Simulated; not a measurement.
Neutral meitnerium, configuration [Rn] 5f14 6d7 7s2 (a chosen configuration; the ground configuration is not known).

Method: Dirac Kohn-Sham, LDA (Slater exchange, VWN5 correlation), spin-unpolarised, spherical densities, finite nucleus; open shells fill j = l - 1/2 first; Fermi nuclear charge, rms radius 6.02 fm (estimated from 0.836 A^(1/3) + 0.57 fm); computed with a radial shooting solver on a logarithmic mesh with Libxc functionals.

Energy parts (eV):
| part | energy |
|---|---|
| total | -1195378.51 |
| kinetic | 1655382.80 |
| electron-nucleus | -3264080.73 |
| Hartree | 430839.53 |
| exchange-correlation | -17520.11 |

Orbitals (lengths in bohr, moments of r in powers of bohr; r(max) is where P^2 peaks):
| orbital | occ. | eigenvalue (eV) | <r> | r(max) | <1/r> |
|---|---|---|---|---|---|
| 1s1/2 | 2 | -177655.6 | 0.01035 | 0.005683 | 173.4 |
| 2s1/2 | 2 | -35612.35 | 0.04248 | 0.03654 | 46.01 |
| 2p1/2 | 2 | -34668.75 | 0.03321 | 0.02425 | 46.49 |
| 2p3/2 | 4 | -25382.93 | 0.04606 | 0.03573 | 27.82 |
| 3s1/2 | 2 | -9460.014 | 0.1121 | 0.1048 | 16.24 |
| 3p1/2 | 2 | -8998.602 | 0.1039 | 0.09548 | 16.27 |
| 3p3/2 | 4 | -6768.198 | 0.1268 | 0.1178 | 11.29 |
| 3d3/2 | 4 | -6038.269 | 0.1082 | 0.08922 | 11.20 |
| 3d5/2 | 6 | -5643.577 | 0.1145 | 0.09477 | 10.41 |
| 4s1/2 | 2 | -2651.817 | 0.2408 | 0.2320 | 6.930 |
| 4p1/2 | 2 | -2427.784 | 0.2364 | 0.2262 | 6.853 |
| 4p3/2 | 4 | -1799.380 | 0.2788 | 0.2674 | 5.153 |
| 4d3/2 | 4 | -1447.783 | 0.2705 | 0.2534 | 4.988 |
| 4d5/2 | 6 | -1343.299 | 0.2819 | 0.2642 | 4.708 |
| 4f5/2 | 6 | -880.6068 | 0.2616 | 0.2167 | 4.491 |
| 4f7/2 | 8 | -850.2214 | 0.2669 | 0.2213 | 4.387 |
| 5s1/2 | 2 | -663.5497 | 0.4791 | 0.4638 | 3.196 |
| 5p1/2 | 2 | -564.9114 | 0.4880 | 0.4688 | 3.094 |
| 5p3/2 | 4 | -388.3963 | 0.5731 | 0.5476 | 2.431 |
| 5d3/2 | 4 | -244.1904 | 0.6108 | 0.5689 | 2.223 |
| 5d5/2 | 6 | -218.8349 | 0.6373 | 0.5918 | 2.107 |
| 5f5/2 | 6 | -51.5924 | 0.7684 | 0.6495 | 1.700 |
| 5f7/2 | 8 | -46.6686 | 0.7882 | 0.6630 | 1.654 |
| 6s1/2 | 2 | -110.9125 | 1.003 | 0.9347 | 1.387 |
| 6p1/2 | 2 | -77.1373 | 1.081 | 0.9878 | 1.271 |
| 6p3/2 | 4 | -43.5908 | 1.330 | 1.190 | 0.9841 |
| 6d3/2 | 4 | -7.2940 | 1.897 | 1.487 | 0.6886 |
| 6d5/2 | 3 | -5.0971 | 2.086 | 1.590 | 0.6264 |
| 7s1/2 | 2 | -8.2189 | 2.705 | 2.285 | 0.4721 |
| 7p1/2 | 0 | -2.6372 | 3.606 | 2.843 | 0.3527 |
| 7p3/2 | 0 | -0.8446 | 5.140 | 3.917 | 0.2460 |

The highest occupied level is 6d5/2 at -5.097 eV. The electron density at the nucleus is 2.662e+07 e/bohr^3.

Cost: the calculation behind this needed 0.24 s (wall time) on one thread (processor not recorded).
